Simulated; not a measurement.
Species: Ge. Configuration: [Ar] 3d10 4s2 4p1 5s1 (not the ground configuration). All-electron calculation, scalar-relativistic Kohn-Sham, PBE, spin-polarised, spherical densities, point nucleus; open shells are filled with parallel spins first. Program: a radial shooting solver on a logarithmic mesh with Libxc functionals.

Local quantities along the radius. ELF = 1/(1 + alpha^2) is the electron localisation function; alpha = (tau - tau_W)/tau_unif compares the Pauli kinetic energy density with that of the uniform gas (summed over spins); 4 pi r^2 rho is in e/bohr; -r V(r) is the screened charge that the Kohn-Sham potential of spin up presents (atomic units). tau is taken from the large components.

r (bohr)	ELF	alpha	4 pi r^2 rho	-r V(r)
0.004005	1.000	0.02043	3.989	31.51
0.005471	0.999	0.02290	6.662	31.32
0.007415	0.999	0.02696	10.62	31.07
0.01013	0.999	0.03417	16.39	30.71
0.01384	0.998	0.04750	23.74	30.23
0.01891	0.994	0.07458	31.61	29.61
0.02583	0.982	0.1369	37.68	28.79
0.03529	0.917	0.3009	39.20	27.75
0.04821	0.643	0.7450	35.68	26.44
0.06586	0.316	1.470	31.84	24.83
0.08998	0.373	1.297	34.76	22.93
0.1219	0.682	0.6827	43.16	20.82
0.1666	0.798	0.5026	44.70	18.34
0.2276	0.559	0.8882	32.70	15.61
0.3109	0.227	1.846	22.92	12.69
0.4248	0.538	0.9268	26.51	9.889
0.5803	0.770	0.5463	27.80	7.183
0.7928	0.685	0.6777	17.72	4.976
1.083	0.346	1.374	7.479	3.437
1.48	0.212	1.925	3.250	2.448
2.005	0.489	1.022	1.899	1.883
2.74	0.487	1.026	0.9114	1.395
3.743	0.108	2.872	0.3470	0.9885
5.113	0.409	1.202	0.2343	0.8576
6.985	0.972	0.1711	0.1701	0.7329
9.543	0.998	0.03893	0.05527	0.4891
13.04	1.000	0.01115	0.007167	0.3823
17.81	1.000	0.003974	0.0002591	0.1588

On this mesh the ELF has minima near r = 0.077, 0.31, 1.5, 3.7 bohr, which separate the shells, and maxima near 0.17 (0.80), 0.58 (0.77), 2.4 (0.59).

The calculation behind this needed 0.27 s of wall time on one thread (processor not recorded).
